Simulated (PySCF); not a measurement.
Method: B3LYP-D3(BJ)/def2-TZVP // BP86-D3(BJ)/def2-SVP in PySCF. Isolated molecules, 0 K electronic values unless said otherwise. B3LYP has the VWN-RPA correlation part, as in Gaussian. 

Reference species: [Ti(F)3(CH3)] (neutral, multiplicity 1).

* **mean distance from the central atom to its bonded neighbours**: 1.824 Å
* **HOMO**: -8.64 eV

Changed species: [Ti(F)4] (0 of 4 F replaced by CH3; the reference has 1 of 4 F replaced by CH3).

**Question.** Give the shifts of the mean distance from the central atom to its bonded neighbours and HOMO.

**Answer.** the mean distance from the central atom to its bonded neighbours falls by 0.080 Å, to 1.744 Å; the HOMO drops by 3.59 eV, to -12.23 eV.
